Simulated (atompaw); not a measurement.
## LDA (PW92) PAW (atompaw) dataset for S (Z = 16), scalar-relativistic all-electron reference.

```
Element                 : sulfur (S)
Generator               : atompaw 4.2.0.5
Type                    : PAW
Functional              : LDA (PW92)
Relativity              : scalar-relativistic
Frozen core             : [Ne]
Valence charge          : 6
Reference configuration : 3s2 3p2 (charge +2)
Partial waves           : 3s (bound): rc 1.25 bohr; 3s channel at 0.95 Ry: rc 1.55 bohr; 3p (bound): rc 1.55 bohr; 3p channel at -0.8 Ry: rc 1.55 bohr
Local potential         : troulliermartins scheme with l = 2 at -0.5 Ry, radius 1.50 bohr
Core correction         : smooth core density matched at 1.25 bohr
Augmentation charge     : gaussian compensation charge, radius 1.15 bohr; PAW radius 1.55 bohr; waves and projectors: custom polynom2 7 10 vanderbiltortho
```

All-electron outer shells of the reference configuration (LDA (PW92), scalar-relativistic, ld1.x):

| shell | level (eV) | outermost node (bohr) | outermost maximum (bohr) |
| --- | --- | --- | --- |
| 3s | -39.40 | 0.60 | 1.37 |
| 3p | -28.07 | 0.57 | 1.50 |

Question: Estimate the cutoffs (Ry, on a coarse ladder) from which the occupation-weighted sum of valence levels, in a spherical-Bessel basis at the reference potential, stays within 10 and 1 mRy of its value at 400 Ry.

Answer: 21 Ry and 45 Ry.

Question: Does the potential have ghost states?

Answer: Ghost state, extra bound levels that the all-electron valence spectrum of the same l lacks: s at -92.7 eV. A true bound ghost makes a file unfit for plane-wave use.

Question: Is the overlap operator S = 1 + Σ q|β⟩⟨β| positive definite (Bessel basis up to 400 Ry)?

Answer: Yes: its lowest eigenvalue is 0.09 (s channel).

Question: Which valence shell sets the plane-wave cutoff?

Answer: 3s: its level needs 25 Ry to come within 1 mRy, against 15 Ry for 3p.

Run time: the atompaw run behind this took 0.66 s of wall time on one thread (processor not recorded).
